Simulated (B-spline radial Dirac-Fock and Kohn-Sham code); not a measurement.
# K-line shifts caused by a second vacancy in Fr⁴⁺

System: Fr⁴⁺, configuration [Xe] 4f14 5d10 6s2 6p3.

Calculated with a radial atomic solver, using relaxed Dirac-Fock hole states (ΔSCF) with Breit and QED corrections and a finite nucleus. Each two-hole energy is an average over J within one jj subconfiguration, not an observable level; in light atoms, where LS coupling holds, the j-resolved values are not observed lines, and for a K spectator the Kα1 hypersatellite is nearly forbidden. No correlation.

Lines without a spectator: Kα2 (K-L2) 83224.1 eV, Kα1 (K-L3) 86099.4 eV, Kβ3 (K-M2) 96802.7 eV, Kβ1 (K-M3) 97461.3 eV. Shifts in eV with one spectator hole (a dash: not computed, or left out as unreliable):

```
spectator hole      Kα2      Kα1      Kβ3      Kβ1
        K (1s)  +1270.7  +1409.8  +1657.8  +1691.1
    L2 (2p1/2)   +173.9   +246.9        –   +438.1
    L3 (2p3/2)   +107.8   +127.4   +289.5        –
    M2 (3p1/2)        –    +41.5    +72.7    +87.1
    M3 (3p3/2)   +17.70        –    +53.9    +56.2
    M4 (3d3/2)    +5.34    +2.41        –        –
    M5 (3d5/2)    -0.88    +4.33        –        –
```

Run: 67 s of CPU time on 1 thread of Neoverse-V1 (shared host), peak memory 0.65 GiB.
